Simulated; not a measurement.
The numbers below are computed, except where a source is named.
Polarisability of neutral rutherfordium, [Rn] 5f14 6d2 7s2, at imaginary frequency. Level of theory: scalar-relativistic Kohn-Sham, exchange-only LDA, spin-polarised, spherical densities, finite nucleus; open shells are filled with parallel spins first (spin-orbit coupling, left out, can overturn this in heavy ions); Fermi nuclear charge, rms radius 5.95 fm (estimated from 0.836 A^(1/3) + 0.57 fm) (a radial shooting solver on a logarithmic mesh with Libxc functionals). Response by self-consistent Sternheimer equations with the Hartree and adiabatic exchange-only LDA kernel, the relativistic mass of each level held fixed and spin-orbit coupling left out.

w (hartree)  alpha1(iw) (bohr^3)
0.00266                    127.2
0.0143                     119.7
0.0360                     98.70
0.0697                     78.84
0.118                      62.19
0.186                      46.06
0.280                      31.74
0.413                      20.78
0.605                      13.23
0.892                      8.288
1.35                       5.067
2.12                       2.915
3.59                       1.476
6.94                      0.5750
17.5                      0.1287

Static values: alpha1 = 127.5 bohr^3 (18.90 angstrom^3; uncoupled 260.5). C6 = 1460, triple-dipole C9 = 110600 atomic units. One-pole (London) frequency 4 C6 / (3 alpha1^2) = 0.120 hartree, against 0.068 for minus the highest occupied eigenvalue. Recommended static value: 112 bohr^3 (Schwerdtfeger and Nagle, 2023 table).

Cost: the calculation behind this took 2.3 s on one thread (processor not recorded).
